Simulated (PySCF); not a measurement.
PySCF input file for C₂H₅BF₂O, SMILES FB(CF)OC, B3LYP/def2-TZVP. Coordinates come from a PBE0-D3(BJ)/def2-SVP optimisation. The structure was generated by enumeration, and PubChem lists no compound with its InChIKey, so it may never have been made. The values are those of a single conformer.

```python
import numpy as np
from pyscf import gto, scf, dft, lo
from pyscf.data import radii
from pyscf.prop.polarizability import rks as pol

mol = gto.M(
    atom='''
    C    -2.34548894    0.18572036    0.66425984
    O    -0.97422867    0.48674697    0.78799220
    B    -0.02728724   -0.01889427   -0.01873481
    F    -0.34550243   -0.85467475   -1.00415767
    C     1.47319315    0.40325478    0.23227151
    F     2.34310024   -0.18031031   -0.65710768
    H    -2.70387062   -0.25496958    1.60650593
    H    -2.90427999    1.11582669    0.48175997
    H    -2.53899622   -0.51778391   -0.15907083
    H     1.76736088    0.13459690    1.26433357
    H     1.56544603    1.50384041    0.16840800
    ''',
    basis='def2-TZVP',
    charge=0,
    spin=0,
    max_memory=1600,
    verbose=4,
)
mf = dft.RKS(mol, xc='b3lyp').density_fit(auxbasis='def2-universal-jkfit')
mf.grids.level = 3
mf.conv_tol = 1e-10
mf.max_cycle = 100
mf.kernel()
mf.analyze()

# [left out here: the lines that compute and print the populations, bond orders and multipoles]
```

Log of the run:

```
PySCF version 2.14.0

[INPUT] verbose = 4
[INPUT] num. atoms = 11
[INPUT] num. electrons = 48
[INPUT] charge = 0
[INPUT] spin (= nelec alpha-beta = 2S) = 0
[INPUT] symmetry False subgroup None
[INPUT] Mole.unit = angstrom
[INPUT] Symbol           X                Y                Z      unit          X                Y                Z       unit  Magmom
[INPUT]  1 C     -2.345488940000   0.185720360000   0.664259840000 AA   -4.432331724796   0.350960616156   1.255269173147 Bohr   0.0
[INPUT]  2 O     -0.974228670000   0.486746970000   0.787992200000 AA   -1.841025368999   0.919818465262   1.489089446293 Bohr   0.0
[INPUT]  3 B     -0.027287240000  -0.018894270000  -0.018734810000 AA   -0.051565410295  -0.035704995624  -0.035403659896 Bohr   0.0
[INPUT]  4 F     -0.345502430000  -0.854674750000  -1.004157670000 AA   -0.652904968072  -1.615101203081  -1.897582982181 Bohr   0.0
[INPUT]  5 C      1.473193150000   0.403254780000   0.232271510000 AA    2.783931582085   0.762041092622   0.438929540439 Bohr   0.0
[INPUT]  6 F      2.343100240000  -0.180310310000  -0.657107680000 AA    4.427817736003  -0.340737103335  -1.241753549548 Bohr   0.0
[INPUT]  7 H     -2.703870620000  -0.254969580000   1.606505930000 AA   -5.109574948058  -0.481822676295   3.035856225190 Bohr   0.0
[INPUT]  8 H     -2.904279990000   1.115826690000   0.481759970000 AA   -5.488293770155   2.108606846580   0.910394401079 Bohr   0.0
[INPUT]  9 H     -2.538996220000  -0.517783910000  -0.159070830000 AA   -4.798007487106  -0.978469781606  -0.300600303107 Bohr   0.0
[INPUT] 10 H      1.767360880000   0.134596900000   1.264333570000 AA    3.339828026470   0.254351278215   2.389244177394 Bohr   0.0
[INPUT] 11 H      1.565446030000   1.503840410000   0.168408000000 AA    2.958264259488   2.841846509954   0.318244997186 Bohr   0.0

nuclear repulsion = 232.489691407777
number of shells = 86
number of NR pGTOs = 316
number of NR cGTOs = 216
basis = def2-TZVP
ecp = {}


[settings echo left out]
init E= -379.757118551265
  HOMO = -0.369779042013054  LUMO = -0.0375883743337063  gap/eV = 9.03937
cycle= 1 E= -379.129498538807  delta_E= 0.628  |g|= 0.875  |ddm|= 2.44
  HOMO = -0.224597702782946  LUMO = 0.0214910586239683  gap/eV = 6.69642
cycle= 2 E= -378.936173688613  delta_E= 0.193  |g|= 1.41  |ddm|= 1.22
  HOMO = -0.314338030352339  LUMO = 0.0167796181304414  gap/eV = 9.01017
cycle= 3 E= -379.249114175158  delta_E= -0.313  |g|= 0.0976  |ddm|= 0.761
  HOMO = -0.32721297051749  LUMO = 0.0136469445059499  gap/eV = 9.27527
cycle= 4 E= -379.250417740038  delta_E= -0.0013  |g|= 0.0594  |ddm|= 0.0868
  HOMO = -0.325104312646456  LUMO = 0.0144099106239134  gap/eV = 9.23865
cycle= 5 E= -379.250941213879  delta_E= -0.000523  |g|= 0.0145  |ddm|= 0.0325
  HOMO = -0.323929024698313  LUMO = 0.0153566127784727  gap/eV = 9.23243
cycle= 6 E= -379.250973368893  delta_E= -3.22e-05  |g|= 0.00426  |ddm|= 0.00946
  HOMO = -0.324317616696061  LUMO = 0.0151515601642153  gap/eV = 9.23743
cycle= 7 E= -379.250976904287  delta_E= -3.54e-06  |g|= 0.000734  |ddm|= 0.00271
  HOMO = -0.324358926759138  LUMO = 0.0151315681407436  gap/eV = 9.23801
cycle= 8 E= -379.250976974203  delta_E= -6.99e-08  |g|= 0.000333  |ddm|= 0.000487
  HOMO = -0.324327609257007  LUMO = 0.0151333957806021  gap/eV = 9.23720
cycle= 9 E= -379.250976989911  delta_E= -1.57e-08  |g|= 6.78e-05  |ddm|= 0.000216
  HOMO = -0.324328758197874  LUMO = 0.0151407436407134  gap/eV = 9.23744
cycle= 10 E= -379.250976990817  delta_E= -9.06e-10  |g|= 1.39e-05  |ddm|= 5.57e-05
  HOMO = -0.32432984376016  LUMO = 0.0151390991635109  gap/eV = 9.23742
cycle= 11 E= -379.250976990858  delta_E= -4.07e-11  |g|= 2.58e-06  |ddm|= 1.33e-05
  HOMO = -0.324329892281712  LUMO = 0.0151391402915049  gap/eV = 9.23742
Extra cycle  E= -379.250976990856  delta_E= 2.05e-12  |g|= 2.94e-06  |ddm|= 3.25e-06
converged SCF energy = -379.250976990856
**** SCF Summaries ****
Total Energy =                        -379.250976990855520
Nuclear Repulsion Energy =             232.489691407777144
One-electron Energy =                 -983.618503615572990
Two-electron Energy =                  371.877835216940298
Two-electron Coulomb Energy =          418.319426979326806
DFT Exchange-Correlation Energy =      -46.441591762386487
HOMO-LUMO gap [eV] =                     9.237422887185762
**** MO energy ****
MO #1   energy= -24.6892577573979  occ= 2
MO #2   energy= -24.6631429214675  occ= 2
MO #3   energy= -19.1612002067918  occ= 2
MO #4   energy= -10.2375857262706  occ= 2
MO #5   energy= -10.2335395317569  occ= 2
MO #6   energy= -6.8164896180683   occ= 2
MO #7   energy= -1.21877922153071  occ= 2
MO #8   energy= -1.19407671046903  occ= 2
MO #9   energy= -1.06040912203414  occ= 2
MO #10  energy= -0.728983977399924 occ= 2
MO #11  energy= -0.690713546705261 occ= 2
MO #12  energy= -0.562974940689667 occ= 2
MO #13  energy= -0.53605967900624  occ= 2
MO #14  energy= -0.51088478379981  occ= 2
MO #15  energy= -0.499603549927226 occ= 2
MO #16  energy= -0.489416582088095 occ= 2
[...]
pop of  1 O 3dyz          0.00224
pop of  1 O 3dz^2         0.00181
pop of  1 O 3dxz          0.00190
pop of  1 O 3dx2-y2       0.00147
pop of  1 O 4dxy          0.00010
pop of  1 O 4dyz          0.00020
pop of  1 O 4dz^2         0.00009
pop of  1 O 4dxz          0.00017
pop of  1 O 4dx2-y2       0.00012
pop of  1 O 4f-3          0.00029
pop of  1 O 4f-2          0.00017
pop of  1 O 4f-1          0.00003
pop of  1 O 4f+0          0.00013
pop of  1 O 4f+1          0.00025
pop of  1 O 4f+2          0.00025
pop of  1 O 4f+3          0.00022
pop of  2 B 1s            1.99964
pop of  2 B 2s            0.66425
pop of  2 B 3s            0.00784
pop of  2 B 4s            0.00045
pop of  2 B 5s            0.00101
pop of  2 B 2px           0.73987
pop of  2 B 2py           0.47765
pop of  2 B 2pz           0.49814
pop of  2 B 3px           0.01153
pop of  2 B 3py           0.01103
pop of  2 B 3pz           0.01500
pop of  2 B 4px           0.00186
pop of  2 B 4py           0.00120
pop of  2 B 4pz           0.00178
pop of  2 B 3dxy          0.00247
pop of  2 B 3dyz          0.00159
pop of  2 B 3dz^2         0.00446
pop of  2 B 3dxz          0.00251
pop of  2 B 3dx2-y2       0.00247
pop of  2 B 4dxy          0.00064
pop of  2 B 4dyz          0.00052
pop of  2 B 4dz^2         0.00058
pop of  2 B 4dxz          0.00085
pop of  2 B 4dx2-y2       0.00063
pop of  2 B 4f-3          0.00047
pop of  2 B 4f-2          0.00064
pop of  2 B 4f-1          0.00051
pop of  2 B 4f+0          0.00034
pop of  2 B 4f+1          0.00034
pop of  2 B 4f+2          0.00065
pop of  2 B 4f+3          0.00044
pop of  3 F 1s            1.99996
pop of  3 F 2s            1.77100
pop of  3 F 3s            0.00273
pop of  3 F 4s            0.00076
pop of  3 F 5s            0.00002
pop of  3 F 2px           1.91356
pop of  3 F 2py           1.80621
pop of  3 F 2pz           1.79418
pop of  3 F 3px           0.00387
pop of  3 F 3py           0.00074
pop of  3 F 3pz           0.00073
pop of  3 F 4px           0.00018
pop of  3 F 4py           0.00026
pop of  3 F 4pz           0.00029
pop of  3 F 3dxy          0.00077
pop of  3 F 3dyz          0.00330
pop of  3 F 3dz^2         0.00165
pop of  3 F 3dxz          0.00110
pop of  3 F 3dx2-y2       0.00091
pop of  3 F 4dxy          0.00009
pop of  3 F 4dyz          0.00051
pop of  3 F 4dz^2         0.00018
pop of  3 F 4dxz          0.00013
pop of  3 F 4dx2-y2       0.00011
pop of  3 F 4f-3          0.00002
pop of  3 F 4f-2          0.00008
pop of  3 F 4f-1          0.00013
pop of  3 F 4f+0          0.00004
pop of  3 F 4f+1          0.00004
pop of  3 F 4f+2          0.00009
pop of  3 F 4f+3          0.00002
pop of  4 C 1s            1.99989
pop of  4 C 2s            0.99951
pop of  4 C 3s            0.00435
pop of  4 C 4s            0.00104
pop of  4 C 5s            0.00008
pop of  4 C 2px           1.00543
pop of  4 C 2py           1.05308
pop of  4 C 2pz           0.94033
pop of  4 C 3px           0.00661
pop of  4 C 3py           0.00518
pop of  4 C 3pz           0.00645
pop of  4 C 4px           0.00053
pop of  4 C 4py           0.00038
pop of  4 C 4pz           0.00049
pop of  4 C 3dxy          0.00170
pop of  4 C 3dyz          0.00221
pop of  4 C 3dz^2         0.00363
pop of  4 C 3dxz          0.00149
pop of  4 C 3dx2-y2       0.00275
pop of  4 C 4dxy          0.00036
pop of  4 C 4dyz          0.00013
pop of  4 C 4dz^2         0.00012
pop of  4 C 4dxz          0.00056
pop of  4 C 4dx2-y2       0.00025
pop of  4 C 4f-3          0.00074
pop of  4 C 4f-2          0.00007
pop of  4 C 4f-1          0.00043
pop of  4 C 4f+0          0.00050
pop of  4 C 4f+1          0.00053
pop of  4 C 4f+2          0.00016
pop of  4 C 4f+3          0.00024
pop of  5 F 1s            1.99996
pop of  5 F 2s            1.84083
pop of  5 F 3s            0.00420
pop of  5 F 4s            0.00054
pop of  5 F 5s            0.00002
pop of  5 F 2px           1.79260
pop of  5 F 2py           1.88546
pop of  5 F 2pz           1.78079
pop of  5 F 3px           0.00304
pop of  5 F 3py           0.00346
pop of  5 F 3pz           0.00287
pop of  5 F 4px           0.00015
pop of  5 F 4py           0.00011
pop of  5 F 4pz           0.00012
pop of  5 F 3dxy          0.00112
pop of  5 F 3dyz          0.00116
pop of  5 F 3dz^2         0.00082
pop of  5 F 3dxz          0.00204
pop of  5 F 3dx2-y2       0.00072
pop of  5 F 4dxy          0.00011
pop of  5 F 4dyz          0.00011
pop of  5 F 4dz^2         0.00006
pop of  5 F 4dxz          0.00020
pop of  5 F 4dx2-y2       0.00006
pop of  5 F 4f-3          0.00003
pop of  5 F 4f-2          0.00009
pop of  5 F 4f-1          0.00003
pop of  5 F 4f+0          0.00003
pop of  5 F 4f+1          0.00006
pop of  5 F 4f+2          0.00004
pop of  5 F 4f+3          0.00002
pop of  6 H 1s            0.87196
pop of  6 H 2s            0.00491
pop of  6 H 3s            0.00277
pop of  6 H 2px           0.00017
pop of  6 H 2py           0.00016
pop of  6 H 2pz           0.00066
pop of  7 H 1s            0.87221
pop of  7 H 2s            0.00491
pop of  7 H 3s            0.00277
pop of  7 H 2px           0.00028
pop of  7 H 2py           0.00065
pop of  7 H 2pz           0.00007
pop of  8 H 1s            0.87702
pop of  8 H 2s            0.00534
pop of  8 H 3s            0.00288
pop of  8 H 2px           0.00021
pop of  8 H 2py           0.00041
pop of  8 H 2pz           0.00055
pop of  9 H 1s            0.86691
pop of  9 H 2s            0.00488
pop of  9 H 3s            0.00273
pop of  9 H 2px           0.00028
pop of  9 H 2py           0.00020
pop of  9 H 2pz           0.00071
pop of  10 H 1s           0.86692
pop of  10 H 2s           0.00488
pop of  10 H 3s           0.00273
pop of  10 H 2px          0.00018
pop of  10 H 2py          0.00083
pop of  10 H 2pz          0.00018
 [note: PySCF takes these on meta-Lowdin orbitals]
 ** Mulliken atomic charges  **
charge of    0C =     -0.10913
charge of    1O =     -0.37641
charge of    2B =      0.54865
charge of    3F =     -0.30369
charge of    4C =     -0.03920
charge of    5F =     -0.32085
charge of    6H =      0.11935
charge of    7H =      0.11911
charge of    8H =      0.11360
charge of    9H =      0.12429
charge of   10H =      0.12428
Dipole moment(X, Y, Z, Debye): -2.23045,  0.88534,  1.51641
Mulliken charges [-0.1594 -0.2892  0.3466 -0.2517  0.024  -0.2487  0.1232  0.123   0.1226
  0.1048  0.1048] spin [0. 0. 0. 0. 0. 0. 0. 0. 0. 0. 0.]
lowdin charges [-0.2923  0.3582 -0.8639  0.3324 -0.2727  0.1001  0.1135  0.1135  0.1183
  0.1465  0.1465] spin [0. 0. 0. 0. 0. 0. 0. 0. 0. 0. 0.]
meta_lowdin charges [-0.1091 -0.3764  0.5486 -0.3037 -0.0392 -0.3208  0.1194  0.1191  0.1136
  0.1243  0.1243] spin [0. 0. 0. 0. 0. 0. 0. 0. 0. 0. 0.]
IAO charges [-0.1918 -0.4024  0.6314 -0.3272 -0.1259 -0.3293  0.1493  0.1491  0.1405
  0.1532  0.1532] spin [0. 0. 0. 0. 0. 0. 0. 0. 0. 0. 0.]
bond order C1-O2: Mayer 0.881, Wiberg (Lowdin) 1.391
bond order C1-B3: Mayer 0.036, Wiberg (Lowdin) 0.261
bond order O2-B3: Mayer 1.330, Wiberg (Lowdin) 1.900
bond order B3-F4: Mayer 1.185, Wiberg (Lowdin) 2.045
bond order O2-C5: Mayer -0.004, Wiberg (Lowdin) 0.119
bond order B3-C5: Mayer 1.025, Wiberg (Lowdin) 1.206
bond order B3-F6: Mayer 0.029, Wiberg (Lowdin) 0.149
bond order C5-F6: Mayer 0.944, Wiberg (Lowdin) 1.648
bond order C1-H7: Mayer 0.972, Wiberg (Lowdin) 0.936
bond order C1-H8: Mayer 0.972, Wiberg (Lowdin) 0.936
bond order C1-H9: Mayer 0.973, Wiberg (Lowdin) 0.920
bond order B3-H10: Mayer 0.028, Wiberg (Lowdin) 0.125
bond order C5-H10: Mayer 0.938, Wiberg (Lowdin) 0.844
bond order B3-H11: Mayer 0.028, Wiberg (Lowdin) 0.125
bond order C5-H11: Mayer 0.938, Wiberg (Lowdin) 0.844
dipole / D [-2.2305  0.8853  1.5164] traceless quadrupole (Buckingham) / D A [[ 1.4208  1.838   2.5935]
 [ 1.838   0.4621 -3.5566]
 [ 2.5935 -3.5566 -1.8829]]
ESP charges [-0.0915 -0.4475  0.7267 -0.3002 -0.1736 -0.2115  0.1039  0.1036  0.0879
  0.1     0.1023]
Isotropic polarizability 42.4072768271
Polarizability anisotropy 12.0549954042
 [note: PySCF takes this from the diagonal elements only; the off-diagonal ones (xy -0.24, xz -3.01, yz 2.49 bohr^3) are left out, so the rotation-invariant anisotropy is larger]
```

The run converged.

Cost: roughly 80 core-seconds.
